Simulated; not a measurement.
Values are calculated unless marked as measured or tabulated.
Kinetic energies: the exact non-interacting value of the Kohn-Sham orbitals and orbital-free approximations, as 100 (|E| - |E exact|)/|E exact|, negative where the magnitude is too small. Species: C3+ [He] 2s1; Ca2+ [Ar]; Xe3+ [Kr] 4d10 5s2 5p3; No+ [Rn] 5f14 7s1; P3+ [Ne] 3s2. Code: a radial shooting solver on a logarithmic mesh with Libxc functionals. Model: non-relativistic Kohn-Sham, PBE, spin-polarised, spherical densities, point nucleus. Every spin shell is full or empty, so the densities are truly spherical. Functionals are evaluated on that one density, not self-consistently.

functional           C3+     Ca2+     Xe3+      No+      P3+
exact (hartree)  34.6755  676.033  7229.39  32788.4  338.490
Thomas-Fermi       -9.94    -6.93    -5.19    -4.26    -7.43
von Weizsacker     -5.49   -43.26   -59.45   -67.39   -37.46
TF + vW           +84.56   +49.81   +35.36   +28.35   +55.11
TF + vW/9          +0.56    -0.63    -0.68    -0.63    -0.48
TF + vW/5          +8.96    +4.41    +2.92    +2.27    +5.08
Thakkar            +0.58    -0.19    -0.61    -0.84    +0.01
LKT               +55.87   +28.01   +18.63   +14.53   +31.81
PG1               +48.54   +22.52   +14.62   +11.30   +25.85
DePristo-Kress     -0.11    +0.04    -0.12    -0.19    +0.07
Ernzerhof          +3.34    -0.09    -0.42    -0.45    +0.19

Time and hardware: 5 timed runs behind this took 0.19 to 0.74 s of wall time each (median 0.29 s), on one thread (processor not recorded).
